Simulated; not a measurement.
Calculated with an electronic-structure code (gas phase, PBE0-D4/def2-TZVP geometries, no zero-point term in ΔE). CBS: MP2 limit from def2 TZ/QZ plus the TZ coupled-cluster correction, frozen cores. DFT in def2-TZVPP. B3LYP here is the variant with VWN-RPA as its local correlation; programs differ in this. Elements past krypton have def2 core potentials. For Ge, Sn outer-core shells are correlated without core-valence functions, which leaves a few kJ/mol of doubt a bond. Scalar relativity is left out up to krypton.

`C[B](F)[SnH3]` + `[Cl][GeH3]` → `C[B](F)[GeH3]` + `[Cl][SnH3]`  (redistribution)

Problem. Is it downhill or uphill in electronic energy at CCSD(T)/CBS, and by how much? (An estimate is asked.)

Solution. The program gave: Downhill: ΔE = -22.9 kJ/mol.

Problem. What do these levels give: PBE-D4, ωB97M-V, B2PLYP, PBE, r2SCAN, PBE0, B3LYP, HF/def2-TZVPP, SCS-MP2/def2-TZVPP, MP2/def2-QZVPP, SCS-MP2/def2-QZVPP, HF/CBS(def2)? (Estimate.)

Solution. The program gave: PBE-D4 -20.4, ωB97M-V -19.8, B2PLYP -20.1, PBE -20.6, r2SCAN -22.8, PBE0 -20.5, B3LYP -21.9, HF/def2-TZVPP -22.2, SCS-MP2/def2-TZVPP -16.5, MP2/def2-QZVPP -18.6, SCS-MP2/def2-QZVPP -19.1, HF/CBS(def2) -22.5 kJ/mol.

Largest T1 diagnostic among the species: 0.014.

In def2-TZVPP, CCSD(T) changes the Hartree–Fock value by +4.8 kJ/mol (the triples alone add +0.5 kJ/mol) and MP2 changes it by +6.8 kJ/mol.

Wall times of runs on species here (5 to 10 atoms): PBE-D4/def2-TZVPP single point (4 runs), 1 to 1.7 s each; B97M-V/def2-TZVPP single point (3 runs), 2.5 to 3 s each; PBE0-D4/def2-TZVP relaxation (4 runs), 4.6 to 15 s each; CCSD(T)/def2-TZVPP single point (4 runs), 4.3 s to 2 min each. They ran on 2 to 4 threads of AMD EPYC 9R45 or Arm Neoverse V2 (where recorded). Some hosts were shared, and the program was a development build.
